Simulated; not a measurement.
CH7BSSi can be A, `B[SiH](C)S`, or B, `CBS[SiH3]`.

Gas-phase electronic energies from the program, PBE0-D4/def2-TZVP geometries. CBS: MP2 limit from def2 TZ/QZ plus the TZ coupled-cluster correction, frozen cores. DFT in def2-TZVPP. One conformer a species, not always the lowest.

Problem. Which is lower in electronic energy at CCSD(T)/CBS, and by how much? (Estimate.)

Solution. Computed: B, by 120.1 kJ/mol.

Problem. Give E(B) − E(A) in kJ/mol with CCSD(T)/def2-TZVPP, BLYP-D4, PBE0-D4, CCSD(T)/def2-SVP, LDA (SPW92), ωB97M-V, r2SCAN-D4. (An estimate is asked.)

Solution. The calculation gave: CCSD(T)/def2-TZVPP -121.2, BLYP-D4 -122.5, PBE0-D4 -121.8, CCSD(T)/def2-SVP -139.0, LDA (SPW92) -133.6, ωB97M-V -122.5, r2SCAN-D4 -125.7. None reverses the order clearly.

Problem. Does the order hold for the free energy at 298.15 K (harmonic terms from PBE0-D4)? (Best estimate.)

Solution. The calculation gave: Yes: G(B) − G(A) = -116.3 kJ/mol, for one conformer each.

Largest T1 diagnostic: 0.013.

Leaving LDA and LC-ωPBE aside and taking each functional with its dispersion term where it has one, the values, not all of them listed here, spread over 7.2 kJ/mol, from r2SCAN-D4 to ωB97X-V. LDA lies −9.4 kJ/mol from PBE without D4. In def2-TZVPP, CCSD(T) changes the Hartree–Fock value by −4.8 kJ/mol (the triples alone add −2.8 kJ/mol) and MP2 changes it by −12.1 kJ/mol.

Wall-clock times of runs on species here (11 atoms): BLYP-D4/def2-TZVPP single point (2 runs), 3.5 to 5.5 s each; PBE0-D4/def2-TZVPP single point (2 runs), 4.8 to 8.5 s each; wB97M-V/def2-TZVPP single point (2 runs), 18 to 31 s each; CCSD(T)/def2-TZVPP single point (2 runs), 7.6 to 13 min each. They ran on 2 threads of Arm Neoverse N1 or Arm Neoverse V1. The hosts were shared, and the program was a development build.
